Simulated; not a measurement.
Results of a calculation; reference values are marked as such.
All-electron atom: Db III in [Rn] 5f14 7s1 6f2 (not the ground configuration). Code: a radial shooting solver on a logarithmic mesh with Libxc functionals. Model: scalar-relativistic Kohn-Sham, PBE, spin-polarised, spherical densities, finite nucleus; open shells are filled with parallel spins first (spin-orbit coupling, left out, can overturn this in heavy ions); Fermi nuclear charge, rms radius 5.96 fm (estimated from 0.836 A^(1/3) + 0.57 fm).

X-ray form factor f0, the Fourier transform of the density (f0(0) = 103):

sin(theta)/lambda (1/angstrom),f0 (electrons)
0.05,101.468
0.1,98.054
0.15,94.097
0.2,89.821
0.25,85.279
0.3,80.647
0.4,71.805
0.5,64.131
0.6,57.770
0.8,48.177
1,41.327
1.25,34.989
1.5,29.997
2,22.147

The calculation behind this needed 0.53 s on one thread (processor not recorded).
